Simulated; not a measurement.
Values are calculated unless marked as measured or tabulated.
Species: Mc0.625+. Configuration: [Rn] 5f14 6d(3/2: 4, 5/2: 5.375) 7s2 7p3 (fractional occupations, a model configuration).

Code: a radial shooting solver on a logarithmic mesh with Libxc functionals. Model: Dirac Kohn-Sham, LDA (Slater exchange, Perdew-Wang correlation), spin-unpolarised, spherical densities, finite nucleus; open shells fill j = l - 1/2 first; Fermi nuclear charge, rms radius 6.1 fm (estimated from 0.836 A^(1/3) + 0.57 fm).

Energy parts (eV):
part                       energy
total                 -1386548.39
kinetic                2043015.07
electron-nucleus      -3898510.31
Hartree                 488481.77
exchange-correlation    -19534.91

Orbitals (lengths in bohr, moments of r in powers of bohr; r(90%) holds 90 % of the orbital's charge):
orbital   occ.  eigenvalue (eV)   <1/r>      <r^2>  r(90%)  small-component weight
1s1/2        2        -205751.5   199.3  0.0001281  0.0179                2.20e-01
2s1/2        2        -42375.61   54.00   0.001807  0.0621                5.48e-02
2p1/2        2        -41444.92   55.23   0.001142  0.0519                5.58e-02
2p3/2        4        -28810.97   29.68   0.002288  0.0706                4.11e-02
3s1/2        2        -11433.18   18.74    0.01204   0.152                1.93e-02
3p1/2        2        -10945.57   18.93    0.01042   0.144                1.95e-02
3p3/2        4        -7876.786   12.14    0.01639   0.178                1.51e-02
3d3/2        4        -7079.648   12.04    0.01195   0.157                1.50e-02
3d5/2        6        -6573.917   11.10    0.01345   0.166                1.41e-02
4s1/2        2        -3316.323   7.929    0.05414   0.314                7.58e-03
4p1/2        2        -3070.324   7.899    0.05213   0.311                7.54e-03
4p3/2        4        -2187.985   5.592    0.07602   0.373                5.84e-03
4d3/2        4        -1798.085   5.427    0.07175   0.368                5.61e-03
4d5/2        6        -1660.007   5.088    0.07842   0.384                5.27e-03
4f5/2        6        -1149.018   4.880    0.06646   0.365                4.92e-03
4f7/2        8        -1108.017   4.754    0.06936   0.372                4.78e-03
5s1/2        2        -891.2922   3.671     0.2071   0.605                2.93e-03
5p1/2        2        -778.4713   3.584     0.2130   0.617                2.83e-03
5p3/2        4        -519.7234   2.687     0.3064   0.739                2.13e-03
5d3/2        4        -353.6835   2.489     0.3413   0.790                1.89e-03
5d5/2        6        -317.8119   2.347     0.3732   0.826                1.75e-03
6s1/2        2        -180.2045   1.654     0.8318    1.21                9.12e-04
6p1/2        2        -137.6204   1.550     0.9320    1.29                8.18e-04
5f5/2        6        -120.1195   1.998     0.4891   0.972                1.32e-03
5f7/2        8        -112.1623   1.945     0.5124   0.996                1.27e-03
6p3/2        4         -79.7171   1.169      1.437    1.61                5.46e-04
6d3/2        4         -29.5698  0.9268      2.260    2.07                3.51e-04
6d5/2    5.375         -24.5035  0.8601      2.597    2.23                3.07e-04
7s1/2        2         -22.8336  0.6386      4.674    2.94                1.68e-04
7p1/2        2         -13.0082  0.5314      6.674    3.57                1.15e-04
7p3/2        1          -7.1297  0.3769      12.48    4.91                5.75e-05

The highest occupied level is 7p3/2 at -7.130 eV. Summed over all electrons, <r^2> = 82.63 bohr^2, which gives a Langevin (diamagnetic) susceptibility term of -65.4 x 10^-6 cm^3/mol. The density falls to 0.001 e/bohr^3 at r = 4.49 bohr. The electron density at the nucleus is 4.588e+07 e/bohr^3.

The run behind this took 0.24 s (wall time) on one thread (processor not recorded).
